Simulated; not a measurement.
Born–Oppenheimer molecular dynamics of AlCl3FH4N (10 atoms, charge 0, multiplicity 1). It starts from a rough guess of a transition structure, not a stationary point.

Method: UKS revPBE/STO-3G.

```
ensemble                      : NVE (velocity Verlet)
time step                     : 0.5 fs
steps asked                   : 150
starting velocities drawn for : 300 K
seed                          : 337023
```

Frames 5 fs apart, positions in Å, forces in eV/Å.

Velocities at 0 fs (Å/ps):

```
Al -1.97 2.74 1.75
Cl 0.59 -3.85 -0.49
Cl 2.10 -0.37 0.54
Cl 0.37 2.08 -0.42
H 5.66 -11.24 -1.64
F -4.03 -2.63 0.98
H -11.57 -9.29 38.24
N 0.32 4.96 -2.43
H 15.56 9.19 -23.60
H 7.26 -6.10 -31.31
```

```xyz
10
Properties=species:S:1:pos:R:3:forces:R:3 time_fs=0 energy_less_start_eV=0.000 T=300
Al -1.218 0.215 -1.588 4.68 -0.52 4.90
Cl -0.707 -1.912 -0.178 -0.16 1.99 -0.89
Cl -0.456 -0.193 -3.409 0.29 -0.14 -1.68
Cl -2.902 0.941 -0.742 -1.56 0.68 0.26
H 0.778 0.800 0.415 -0.40 -0.92 0.29
F 0.294 1.287 -0.577 -2.15 -1.65 -1.39
H 0.364 -1.028 0.896 1.59 2.20 1.19
N 1.084 -0.033 1.411 -4.03 -1.60 -5.57
H 2.053 -0.303 1.464 2.37 -0.62 0.47
H 0.711 0.226 2.308 -0.65 0.57 2.43
10
Properties=species:S:1:pos:R:3:forces:R:3 time_fs=5 energy_less_start_eV=-0.576 T=854
Al -1.207 0.225 -1.558 4.80 -1.45 4.23
Cl -0.705 -1.924 -0.184 -0.29 2.48 -0.99
Cl -0.445 -0.195 -3.411 0.05 0.10 -1.07
Cl -2.906 0.954 -0.744 -1.59 0.77 0.27
H 0.733 0.689 0.397 -0.80 0.80 -1.06
F 0.261 1.263 -0.580 -1.93 -1.97 -0.98
H 0.480 -0.865 1.148 -0.89 -2.36 -1.13
N 1.069 -0.026 1.361 1.39 1.70 3.10
H 2.151 -0.271 1.397 -2.04 0.24 0.14
H 0.708 0.271 2.398 1.31 -0.31 -2.51
10
Properties=species:S:1:pos:R:3:forces:R:3 time_fs=10 energy_less_start_eV=-1.204 T=1463
Al -1.153 0.223 -1.491 3.06 -1.99 2.49
Cl -0.704 -1.920 -0.195 -0.28 2.29 -0.93
Cl -0.433 -0.197 -3.421 -0.29 0.35 0.08
Cl -2.920 0.972 -0.743 -0.69 0.41 -0.06
H 0.558 0.668 0.252 1.18 -0.76 1.92
F 0.202 1.216 -0.599 -2.24 -0.38 -2.46
H 0.497 -1.039 1.220 0.85 2.21 -0.45
N 1.058 -0.004 1.329 -2.30 -3.30 -3.64
H 2.055 -0.229 1.365 1.84 -0.37 -0.43
H 0.873 0.332 2.241 -1.13 1.53 3.47
10
Properties=species:S:1:pos:R:3:forces:R:3 time_fs=15 energy_less_start_eV=-1.755 T=1993
Al -1.074 0.204 -1.402 -0.01 -2.49 0.12
Cl -0.705 -1.900 -0.213 0.05 2.09 -0.53
Cl -0.424 -0.196 -3.430 -0.52 0.41 0.98
Cl -2.939 0.992 -0.743 0.37 -0.16 -0.39
H 0.573 0.587 0.372 0.08 1.15 -1.11
F 0.119 1.161 -0.640 0.48 -0.10 0.66
H 0.545 -1.002 1.159 -0.70 0.23 0.01
N 1.029 -0.008 1.281 2.19 0.21 3.56
H 2.116 -0.214 1.247 -1.66 0.53 -0.43
H 0.924 0.527 2.307 -0.28 -1.88 -2.89
10
Properties=species:S:1:pos:R:3:forces:R:3 time_fs=20 energy_less_start_eV=-1.361 T=1614
Al -0.996 0.160 -1.314 -5.55 -5.07 -3.74
Cl -0.706 -1.866 -0.235 0.15 1.49 -0.08
Cl -0.418 -0.192 -3.432 -0.57 0.42 1.71
Cl -2.955 1.012 -0.745 1.36 -0.66 -0.53
H 0.628 0.688 0.344 -0.37 -0.39 0.05
F 0.045 1.109 -0.674 4.97 3.94 3.23
H 0.427 -0.942 1.075 0.10 0.24 -0.09
N 1.024 -0.012 1.264 -0.60 -1.54 -5.68
H 2.023 -0.132 1.029 1.07 -0.45 0.47
H 0.875 0.481 2.086 -0.57 2.02 4.66
10
Properties=species:S:1:pos:R:3:forces:R:3 time_fs=25 energy_less_start_eV=-1.062 T=1326
Al -0.965 0.074 -1.257 -6.42 -3.29 -5.03
Cl -0.706 -1.823 -0.257 0.02 -0.29 0.50
Cl -0.415 -0.186 -3.423 -0.56 0.26 2.00
Cl -2.962 1.027 -0.751 1.84 -1.06 -0.52
H 0.617 0.743 0.308 0.05 -0.68 0.86
F 0.027 1.104 -0.672 4.57 4.70 2.41
H 0.296 -0.931 0.977 1.72 1.05 0.33
N 1.012 -0.010 1.205 -1.50 1.63 1.31
H 2.057 -0.132 0.941 -0.91 -0.41 1.20
H 0.810 0.503 2.234 1.20 -1.91 -3.06
10
Properties=species:S:1:pos:R:3:forces:R:3 time_fs=30 energy_less_start_eV=-1.453 T=1701
Al -0.987 -0.037 -1.243 -3.02 3.47 -3.96
Cl -0.706 -1.781 -0.276 0.27 -2.80 1.53
Cl -0.417 -0.178 -3.401 -0.54 0.07 1.82
Cl -2.957 1.035 -0.761 1.89 -1.31 -0.50
H 0.579 0.729 0.357 -0.34 1.48 -1.67
F 0.064 1.153 -0.640 0.66 0.70 0.39
H 0.427 -0.822 0.923 -1.33 -2.52 -0.18
N 0.985 0.010 1.150 3.05 -0.18 -0.56
H 1.999 -0.237 1.071 0.42 -0.10 -0.72
H 0.919 0.274 2.097 -1.05 1.20 3.86
10
Properties=species:S:1:pos:R:3:forces:R:3 time_fs=35 energy_less_start_eV=-0.856 T=1126
Al -1.038 -0.120 -1.265 -1.49 7.45 -3.37
Cl -0.705 -1.760 -0.284 0.21 -5.21 2.20
Cl -0.422 -0.169 -3.366 -0.48 -0.04 1.38
Cl -2.939 1.034 -0.773 1.81 -1.40 -0.51
H 0.552 0.899 0.252 1.32 -1.33 2.15
F 0.107 1.217 -0.610 -2.67 0.39 -3.84
H 0.449 -0.982 0.899 0.80 2.50 0.59
N 0.990 0.023 1.115 0.71 -3.01 4.92
H 2.005 -0.347 1.088 -0.22 0.81 -0.33
H 0.879 0.167 2.262 0.01 -0.15 -3.20
10
Properties=species:S:1:pos:R:3:forces:R:3 time_fs=40 energy_less_start_eV=-1.126 T=1384
Al -1.102 -0.139 -1.316 0.18 7.13 -1.01
Cl -0.701 -1.771 -0.278 0.30 -3.81 1.91
Cl -0.430 -0.161 -3.323 -0.25 -0.15 0.13
Cl -2.909 1.024 -0.790 1.05 -1.13 -0.43
H 0.683 0.884 0.369 -1.49 0.27 -2.14
F 0.126 1.282 -0.615 -1.24 -1.93 -0.40
H 0.503 -0.845 0.917 -1.80 -2.34 -1.58
N 1.018 -0.002 1.140 2.65 0.70 0.31
H 2.019 -0.299 1.022 0.50 0.30 0.40
H 0.789 0.091 2.116 0.10 0.96 2.80
10
Properties=species:S:1:pos:R:3:forces:R:3 time_fs=45 energy_less_start_eV=-1.311 T=1566
Al -1.165 -0.097 -1.375 1.32 3.90 1.61
Cl -0.696 -1.808 -0.260 -0.53 -1.52 0.13
Cl -0.440 -0.154 -3.279 0.24 -0.18 -1.39
Cl -2.872 1.006 -0.809 -0.13 -0.41 -0.16
H 0.595 0.851 0.191 1.01 -0.87 2.05
F 0.124 1.325 -0.631 -2.47 -1.47 -2.34
H 0.399 -0.900 0.757 2.40 1.47 1.73
N 1.068 -0.030 1.180 -2.21 -0.04 0.23
H 2.121 -0.190 1.045 -0.76 -0.33 0.68
H 0.789 0.161 2.258 1.14 -0.55 -2.54
10
Properties=species:S:1:pos:R:3:forces:R:3 time_fs=50 energy_less_start_eV=-1.245 T=1499
Al -1.216 -0.019 -1.421 3.68 0.68 3.78
Cl -0.694 -1.854 -0.240 -0.39 0.89 -0.55
Cl -0.448 -0.148 -3.244 0.79 -0.30 -2.97
Cl -2.837 0.986 -0.829 -2.41 0.94 0.53
H 0.609 0.740 0.256 -0.33 1.28 -0.80
F 0.097 1.345 -0.667 -0.98 -3.33 0.54
H 0.628 -0.857 0.845 -1.85 -3.78 -0.45
N 1.100 -0.053 1.212 1.60 4.06 -0.17
H 2.131 -0.147 1.180 0.90 -0.34 -0.59
H 0.930 0.206 2.201 -1.01 -0.10 0.68
10
Properties=species:S:1:pos:R:3:forces:R:3 time_fs=55 energy_less_start_eV=-0.728 T=1003
Al -1.233 0.065 -1.434 5.68 -1.67 3.68
Cl -0.695 -1.896 -0.224 -0.40 1.40 -0.70
Cl -0.452 -0.144 -3.229 0.94 -0.41 -3.34
Cl -2.818 0.972 -0.845 -4.64 2.12 1.32
H 0.592 0.824 0.230 -0.05 -0.53 -0.19
F 0.056 1.326 -0.700 -0.59 -2.27 0.66
H 0.685 -1.188 0.977 0.62 3.65 0.36
N 1.143 -0.040 1.227 -0.77 -2.08 -0.25
H 2.230 -0.165 1.223 -1.09 0.31 -0.01
H 0.899 0.221 2.274 0.30 -0.52 -1.52
```

Of the whole run (75 fs, mean temperature of the second half 1403 K): The conserved energy stayed within 1.2 meV per atom of its start (net change -0.64 meV per atom), so the integration is sound. The kinetic energy rose, since the run started high on the potential surface and went downhill. It ends in pieces (AlCl3F + H + H3N), so much of that is their flight and rotation, not heat. A run of 0.075 ps of so small a system gives no equilibrium averages. The orbitals were unrestricted but ended closed-shell. Limits of this set-up: minimal basis.

Time of the run: 9.1 min on 1 thread of Arm Neoverse V2, with other jobs on the host, peak memory 0.13 GiB.
